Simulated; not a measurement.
```yaml
crystal:
  periodic: [false, false, false]
  atoms:
    - {symbol: Mg, position_ang: [0.467703, -2.711708, -2.692841]}
    - {symbol: O, position_ang: [-0.027152, -2.996133, -0.928405]}
    - {symbol: Mg, position_ang: [0.052529, -2.905895, 1.009158]}
    - {symbol: O, position_ang: [0.578549, -2.831514, 2.823262]}
    - {symbol: O, position_ang: [0.049521, -0.927707, -2.971179]}
    - {symbol: Mg, position_ang: [-0.603343, -0.970513, -0.975959]}
    - {symbol: O, position_ang: [-0.627048, -0.988441, 0.994321]}
    - {symbol: Mg, position_ang: [0.090814, -1.006642, 2.899362]}
    - {symbol: Mg, position_ang: [0.080475, 1.009796, -2.892925]}
    - {symbol: O, position_ang: [-0.684085, 1.004605, -1.000314]}
    - {symbol: Mg, position_ang: [-0.592176, 0.979885, 0.975587]}
    - {symbol: O, position_ang: [0.031189, 0.931282, 2.987788]}
    - {symbol: O, position_ang: [0.598457, 2.823174, -2.809137]}
    - {symbol: Mg, position_ang: [0.047056, 2.908846, -1.005454]}
    - {symbol: O, position_ang: [0.013453, 2.987071, 0.932250]}
    - {symbol: Mg, position_ang: [0.476958, 2.707997, 2.705886]}
basis:
  gaussian: {orbitals: def2-TZVP}
magnetization: {spin_polarized: true, initial_magnetization: 2}
hamiltonian: {xc: pbe0, dispersion: d4}
scf: {omitted_lower_state_checks: [starts]}
output: {orbitals: {seedname: orbitals}}
```

```sh
$ dft run in.yaml --threads 4 --pin off --events-out ev --progress --plain --max-ram 6963MiB
```

(1) Does this run fit into the memory that it is given?

## Answers

(1) No. It has 504 basis functions, and the program plans for 10 GiB where 7 GiB are given.

Timing: the PBE0-D4/def2-TZVP single point behind this (16 atoms in its input) lasted 17 s of wall time on 4 threads of Arm Neoverse V2. The host was shared, so the time is rough. The program was a development build.
